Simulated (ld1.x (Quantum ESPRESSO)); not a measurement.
Building the PAW potential for neodymium (BLYP, scalar-relativistic).

- Element: neodymium (Nd)
- Generator: ld1.x (Quantum ESPRESSO) 7.5
- Type: PAW
- Functional: BLYP
- Relativity: scalar-relativistic
- Frozen core: [Kr] 4d10
- Valence charge: 14
- Reference configuration: 4f4 5s2 5p6 5d0 6s2 6p0
- Partial waves: 5s (bound): rcut 2.50, rcutus 2.70 bohr; 6s (bound): rcut 2.50, rcutus 2.70 bohr; 5p (bound): rcut 2.95, rcutus 3.25 bohr; 6p (bound, empty): rcut 2.95, rcutus 3.25 bohr; 5d (bound, empty): rcut 2.05, rcutus 2.60 bohr; 5d channel at 0.8 Ry: rcut 2.05, rcutus 2.60 bohr; 4f (bound): rcut 1.65, rcutus 1.85 bohr; 4f channel at 0.2 Ry: rcut 1.65, rcutus 1.85 bohr
- Local potential: all-electron potential smoothed inside 3.00 bohr (lloc = -1)
- Core correction: Bessel-smoothed model core, default radius (core density twice the valence density)
- Augmentation charge: PSQ, inside the norm-conserving radii

Question: Does the generator finish with these settings?

Answer: Yes, a potential is produced and its reference levels are reproduced.

Question: Is the overlap operator S = 1 + Σ q|β⟩⟨β| positive definite (Bessel basis up to 400 Ry)?

Answer: No: its lowest eigenvalue is -690.829, in the s channel, so the generalised eigenproblem breaks down once the basis is large enough.

Its largest configuration-test error is -28 meV (4f4 5s2 5p6 5d0 6s0 6p0). 5 of 7 tests not solved or not reliable. Not counted: 4f5 5s2 5p6 5d0 6s0 6p0 (solver errors, printed error -1369 eV); 4f3 5s2 5p6 5d1 6s2 6p0 (solver errors, printed error -1328 eV); 4f4 5s2 5p6 5d0 6s1 6p0 (solver errors, printed error -1314 eV); 2 more.

The ghost test of this file was not conclusive. Its overlap operator is not positive definite in a basis up to 400 Ry (lowest eigenvalue s -690.83), so the file is unfit for use: the generalised eigenproblem breaks down once the basis is large enough, and its test numbers describe a broken file.

Cost: the calculation behind this took 4.1 s of wall time on one thread (processor not recorded).
